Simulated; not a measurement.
Gas-phase electronic energies from the program, PBE0-D4/def2-TZVP geometries. CCSD(T)/CBS adds triple-zeta CCSD(T) − MP2 to the extrapolated MP2 energy (def2 sets, frozen cores). DFT in def2-TZVPP. For As outer-core shells are correlated without core-valence functions, which leaves a few kJ/mol of doubt a bond. Scalar relativity is left out up to krypton. One conformer a species, not always the lowest.

Reaction (redistribution): `O[SiH2]C[AsH2]` + `COBS` → `CO[AsH2]` + `O[SiH2]CBS`

```tsv
level	ΔE (kcal/mol)
PBE	24.5
HF/CBS(def2)	26.0
```

Problem. What does CCSD(T)/CBS give? (Estimate.)

Solution. The calculation gave: +26.1 kcal/mol. The listed levels differ from it by -1.6, -0.1 kcal/mol.

Largest T1 diagnostic among the species: 0.013.

From PBE to PBE0 (25 % exact exchange), in def2-TZVPP and without D4, ΔE moves by +1.0 kcal/mol.

CCSD(T)/CBS has its own doubt, a few kJ/mol and more with outer-core shells, so smaller differences from it don't rank the levels.

Wall times of runs on species here: PBE0-D4/def2-TZVP vibrational analysis (2 runs), 78 s to 2 min each. They ran on 2 threads (processor not recorded). Development build of the program.
